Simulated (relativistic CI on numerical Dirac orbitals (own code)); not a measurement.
# Crystal-field levels of Pa⁴⁺, 5f

Calculated by Dirac-Coulomb-Breit CI, separate exchange-only KLI orbitals for each configuration, a model potential for QED, valence Slater integrals scaled by 0.85, one configuration in a parametric crystal field (own radial code).

Field parameters in Wybourne normalisation; cubic f-shell fields have B⁴₄ = √(5/14) B⁴₀ and B⁶₄ = −√(7/2) B⁶₀. The field is a parameter set, without covalency.

S is read from ⟨S²⟩ = S(S + 1).

Levels (cm⁻¹, degeneracy): 0 (4), 1705 (2), 5324 (2), 5674 (4), 10105 (2).

Which field gives this pattern?
A. Oh, B40 = -6330, B60 = -1750 cm⁻¹
B. Oh, B40 = 10440, B60 = 2200 cm⁻¹
C. Oh, B40 = -9600, B60 = 2760 cm⁻¹

C. Oh, B40 = -9600, B60 = 2760 cm⁻¹, ground level with S = 0.50.
